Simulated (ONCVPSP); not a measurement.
## Pseudopotential generation for caesium: ONCV, PBE, scalar-relativistic.

Input for ONCVPSP 4.0.1:

```
# ATOM AND REFERENCE CONFIGURATION
# atsym  z   nc   nv     iexc    psfile
  Cs 55.00   10    2        4      upf
#
#   n    l    f
    1    0    2.00
    2    0    2.00
    2    1    6.00
    3    0    2.00
    3    1    6.00
    3    2   10.00
    4    0    2.00
    4    1    6.00
    4    2   10.00
    5    0    2.00
    5    1    6.00
    6    1    1.00
#
# PSEUDOPOTENTIAL AND OPTIMIZATION
# lmax
    2
#
#   l,   rc,      ep,       ncon, nbas, qcut
    0    2.75    0.03    4    9    2.50
    1    3.05    0.00    4    7    5.10
    2    2.80    0.30    4    9    3.20
#
# LOCAL POTENTIAL
# lloc, lpopt,  rc(5),   dvloc0
    0    5    2.75    0.00
#
# VANDERBILT-KLEINMAN-BYLANDER PROJECTORs
# l, nproj, debl
    0    0    2.70
    1    3    3.70
    2    2    2.70
#
# MODEL CORE CHARGE
# icmod, fcfact, rcfact
    3    4.50    1.35
#
# LOG DERIVATIVE ANALYSIS
# epsh1, epsh2, depsh
   -2.00    5.00    0.02
#
# OUTPUT GRID
# rlmax, drl
    6.00    0.01
#
# TEST CONFIGURATIONS
# ncnf
    4
# nvcnf
#   n    l    f
    3
    5    1    6.00
    6    1    0.00
    6    0    1.00
#
    2
    5    1    6.00
    6    1    0.00
#
    3
    5    1    6.00
    6    1    0.00
    6    0    0.50
#
    4
    5    1    6.00
    6    1    0.00
    5    2    0.50
    6    0    0.50
#
```

Command:

```bash
oncvpsp.x < Cs.dat > Cs.out
```

The program printed (shortened: citation, most of the input echo, consistency checks and plot data are left out):

```
ONCVPSP  (Optimized Norm-Conservinng Vanderbilt PSeudopotential)
scalar-relativistic version 4.0.1

#   n    l    f        energy (Ha)
    1    0    2.00    -1.3156783E+03
    2    0    2.00    -2.0641634E+02
    2    1    6.00    -1.8516359E+02
    3    0    2.00    -4.2949961E+01
    3    1    6.00    -3.6111626E+01
    3    2   10.00    -2.6077535E+01
    4    0    2.00    -8.1424288E+00
    4    1    6.00    -5.9564933E+00
    4    2   10.00    -2.7753078E+00
    5    0    2.00    -1.0287497E+00
    5    1    6.00    -5.4196213E-01
    6    1    1.00    -4.7606699E-02

Reference configufation results
  iterations    30
  all-electron total energy (Ha)   -7.78687993D+03

Begin loop to  construct optimized pseudo wave functions
and semi-local pseudopoentials for all angular momenta

   Wellstate for l =  0  n =  6
     eigenvalue =   0.0300
     asymptotic potential =   0.5300
     half-point radius =  5.3308

Calculating optimized projector #   1

 for l=   0

    Fraction of norm inside rc  0.142086
    Optimizing pswf for qcut=   2.51 a_B^-1,  ecut=   3.14 Ha

optimize: ERROR ps0norm > uunorm, code will stop
```

The run stopped because the continuity conditions at rc already need more norm inside rc than the all-electron wave has, so norm conservation cannot be met.

The run took about 0.25 s on one core of a shared server CPU.
